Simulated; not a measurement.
Results of a calculation; reference values are marked as such.
All-electron atom: No94+ in [He] 2s2 2p4 (the NIST ground configuration). Code: a radial shooting solver on a logarithmic mesh with Libxc functionals. Model: scalar-relativistic Kohn-Sham, r2SCAN, spin-polarised, spherical densities, finite nucleus; open shells are filled with parallel spins first (spin-orbit coupling, left out, can overturn this in heavy ions); meta-GGA in the generalised Kohn-Sham scheme; Fermi nuclear charge, rms radius 5.9 fm (estimated from 0.836 A^(1/3) + 0.57 fm).

Normalised radial functions P(r) = r R(r), r in bohr:

```
   r/bohr * 2s down (the largest magnitude, 4.68, reaches the edge; | marks zero)
0.0005426                             |      *
0.0006522                             |      *
 0.000784                             |       *
0.0009424                             |        *
 0.001133                             |         *
 0.001362                             |          *
 0.001637                             |           *
 0.001967                             |            *
 0.002365                             |             *
 0.002842                             |              *
 0.003417                             |              *
 0.004107                             |              *
 0.004936                             |              *
 0.005981                             |             *
  0.00719                             |            *
 0.008642                             |          *
  0.01039                             |      *
  0.01249                             |  *
  0.01501                          *  |
  0.01804                    *        |
  0.02169              *              |
  0.02607         *                   |
  0.03133    *                        |
  0.03766  *                          |
  0.04527  *                          |
  0.05485     *                       |
  0.06593          *                  |
  0.07925                *            |
  0.09526                     *       |
   0.1145                         *   |
   0.1376                           * |
   0.1654                             *
```

2s down: eigenvalue -40004 eV, 1 radial node at r = 0.0138 bohr, <r> = 0.0478 bohr, 90 % of the charge inside 0.0749 bohr.

Time and hardware: the run behind this needed 0.09 s on one thread (processor not recorded).
